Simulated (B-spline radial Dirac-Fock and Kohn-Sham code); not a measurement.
# Binding energies of Np⁺

System: the Np⁺ ion, [Rn] 5f3 6d1 7s1 7p1 (not the ground configuration); nuclear rms radius 5.7436 fm (A = 237).

Model: Dirac-Fock ΔSCF + Breit + QED. Program: a radial B-spline solver. No correlation. Energies are counted from the vacuum level. Subshells whose hole state is unreliable or did not converge are left out.

All terms are in eV, carry their sign (relaxation lowers the binding energy) and add up to the binding energy; ⟨r⟩ is the mean radius of the orbital in the initial state.

```
subshell  −ε (Koopmans)  relaxation    Gaunt  retardation  self-energy  vacuum polarisation  binding energy  ⟨r⟩ (bohr)
      1s       119555.4     -106.16  -551.77        53.41      -356.60                90.51        118684.8       0.013
      2s        22624.3      -63.77   -67.33         5.24       -58.68                14.38         22454.2       0.056
   2p1/2        21798.0      -69.68  -113.57        10.77        -5.40                 1.74         21621.8       0.045
   2p3/2        17754.5      -63.38   -71.58        17.14        -5.38                -0.43         17630.9       0.055
      3s         5829.0      -36.37   -13.29         1.03       -13.79                 3.37          5770.0       0.145
   3p1/2         5453.9      -38.00   -22.49         1.73        -1.61                 0.45          5394.0       0.136
   3p3/2         4510.1      -34.53   -13.66         3.46        -1.42                -0.14          4463.8       0.154
   3d3/2         3920.4      -38.29    -9.99         0.97         0.89                -0.15          3873.9       0.133
   3d5/2         3731.5      -37.16    -6.98         1.06         0.41                -0.14          3688.7       0.139
      4s         1552.8      -17.25    -3.00         0.23        -3.66                 0.90          1530.0       0.314
   4p1/2         1382.0      -17.41    -5.22         0.38        -0.34                 0.11          1359.5       0.313
   4p3/2         1131.5      -15.59    -2.82         0.82        -0.30                -0.05          1113.5       0.348
   4d3/2          858.9      -15.90    -1.58         0.12         0.28                -0.05           841.7       0.345
   4d5/2          812.6      -15.36    -0.86         0.15         0.16                -0.05           796.7       0.355
   4f5/2          453.2      -16.22     0.15        -0.11         0.25                -0.04           437.2       0.344
   4f7/2          441.2      -15.93     0.48        -0.10         0.20                -0.04           425.8       0.349
      5s          373.4       -7.36    -0.61         0.03        -0.89                 0.22           364.8       0.657
   5p1/2          304.0       -7.05    -1.06         0.06        -0.04                 0.02           295.9       0.683
   5p3/2          244.1       -6.19    -0.49         0.17        -0.03                -0.02           237.5       0.758
   5d3/2          138.8       -5.49    -0.13         0.00         0.09                -0.02           133.2       0.846
   5d5/2          129.6       -5.24     0.00         0.01         0.06                -0.02           124.4       0.873
      5f          23.28       -3.00     0.15        -0.03         0.05                -0.01           20.44       1.301
   6p1/2          49.84       -1.94    -0.16         0.01         0.00                 0.00           47.75       1.585
   6p3/2          38.69       -1.53    -0.06         0.03         0.01                -0.01           37.12       1.796
      6d          14.42       -0.67     0.01         0.00         0.01                 0.00           13.77       2.662
      7s          13.58       -0.22    -0.01         0.00        -0.03                 0.01           13.33       3.617
      7p           8.53       -0.07    -0.01         0.00         0.00                 0.00            8.45       4.940
```

For the deepest level, K (1s), the Breit terms make up -0.420 % of the binding energy, QED -0.224 % and orbital relaxation -0.089 %.

Spin-orbit splittings: 2p 3990.9 eV, 3p 930.1 eV, 3d 185.1 eV, 4p 246.0 eV, 4d 45.08 eV, 4f 11.43 eV, 5p 58.36 eV, 5d 8.81 eV.

Values without a named source are computed, but for edge energies of neutral atoms, which are taken from tables.
